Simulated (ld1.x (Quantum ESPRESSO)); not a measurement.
**Ra (Z = 88): PAW pseudisation with PBE, scalar-relativistic reference atom.**

Ra (Z = 88), PAW, made with ld1.x (Quantum ESPRESSO) 7.5 (PBE, scalar-relativistic). Core [Xe] 4f14 5d10 6s2, reference 6p6 6d0.5 7s1.5 7p0. Waves: 7s (bound): rcut 4.05, rcutus 4.25 bohr; 7s channel at 0.55 Ry: rcut 4.05, rcutus 4.25 bohr; 6p (bound): rcut 2.75, rcutus 3.15 bohr; 7p (bound, empty): rcut 2.75, rcutus 3.15 bohr; 6d (bound): rcut 3.65, rcutus 4.50 bohr; 6d channel at 0.4 Ry: rcut 3.65, rcutus 4.50 bohr. Local part: all-electron potential smoothed inside 2.50 bohr (lloc = -1). Core correction: Bessel-smoothed model core, default radius (core density twice the valence density). Augmentation charge: PSQ, radius 2.90 bohr.

All-electron outer shells of the reference configuration (PBE, scalar-relativistic, ld1.x):

```csv
shell,level (eV),outermost node (bohr),outermost maximum (bohr)
5d,-68.95,0.46,0.88
6s,-34.70,0.86,1.53
6p,-16.35,0.98,1.84
7s,-3.19,2.00,4.10
6d,-1.20,1.22,3.07
7p,-0.98,2.57,5.89
```

(1) Does the generator finish with these settings?

Results:

(1) No. ld1.x (Quantum ESPRESSO) 7.5 stopped with "new_paw_hamiltonian: negative rho": the spherical valence density built from the smooth waves and the augmentation charge turned negative at some radius.

Timing: the calculation behind this lasted 0.2 s of wall time on one thread (processor not recorded).
